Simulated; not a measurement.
Reaction (ligand exchange at the Si–C bond): `[SiH3][SiH2][CH2][InH2]` + `BN[SiH2]Cl` → `BN([SiH2][SiH3])[SiH2]Cl` + `[CH3][InH2]`

Calculated with an electronic-structure code (gas phase, PBE0-D4/def2-TZVP geometries, no zero-point term in ΔE). CBS: MP2 limit from def2 TZ/QZ plus the TZ coupled-cluster correction, frozen cores. Functionals use def2-TZVPP. B3LYP here is the variant with VWN-RPA as its local correlation; programs differ in this. Elements past krypton have def2 core potentials. For In outer-core shells are correlated without core-valence functions, which leaves a few kJ/mol of doubt a bond. Each species was taken in one conformer, which may not be the lowest.

```
             level  ΔE (kJ/mol)  difference from CCSD(T)/CBS
         r2SCAN-D4        -20.0                         -1.5
           PBE0-D4        -20.2                         -1.7
          B3LYP-D4        -30.2                        -11.7
           ωB97X-V        -25.9                         -7.4
           ωB97M-V        -24.1                         -5.6
            B2PLYP        -26.2                         -7.7
              PBE0        -17.0                          1.5
             B3LYP        -25.4                         -6.9
     HF/def2-TZVPP        -37.4                        -18.9
    MP2/def2-TZVPP        -25.1                         -6.6
CCSD(T)/def2-TZVPP        -24.5                         -6.0
     HF/def2-QZVPP        -38.1                        -19.6
    MP2/def2-QZVPP        -21.9                         -3.4
SCS-MP2/def2-QZVPP        -25.4                         -6.9
     MP2/CBS(def2)        -19.1                         -0.6
    CCSD/CBS(def2)        -20.2                         -1.7
       CCSD(T)/CBS        -18.5                            0
```

Largest T1 diagnostic among the species: 0.014.

The D4 term adds −4.8 kJ/mol with B3LYP and −3.2 kJ/mol with PBE0; it sums over pairs of atoms, weighted by their polarisabilities, and B3LYP, whose exchange is more repulsive, gets the larger term. In def2-TZVPP, CCSD(T) changes the Hartree–Fock value by +12.9 kJ/mol (the triples alone add +1.7 kJ/mol) and MP2 changes it by +12.3 kJ/mol.

CCSD(T)/CBS has its own doubt, a few kJ/mol and more with outer-core shells, so smaller differences from it don't rank the levels.

Wall-clock times of runs on species here (7 to 15 atoms): PBE0-D4/def2-TZVPP single point (4 runs), 1.8 to 6.5 s each on 2 to 4 threads, plus one NVIDIA H100 GPU for one of the runs; wB97X-V/def2-TZVPP single point (4 runs), 4.4 to 13 s each on 2 to 4 threads, plus one NVIDIA H100 GPU for one of the runs; MP2/def2-QZVPP single point (4 runs), 9.5 to 34 s each on 2 to 4 threads, plus one NVIDIA H100 GPU for one of the runs; PBE0-D4/def2-TZVP vibrational analysis (3 runs), 60 s to 4.2 min each on 2 to 4 threads. They ran on AMD EPYC 7R13 or Arm Neoverse V1 (where recorded). Some hosts and some GPUs were shared, so the times are rough. The program was a development build.
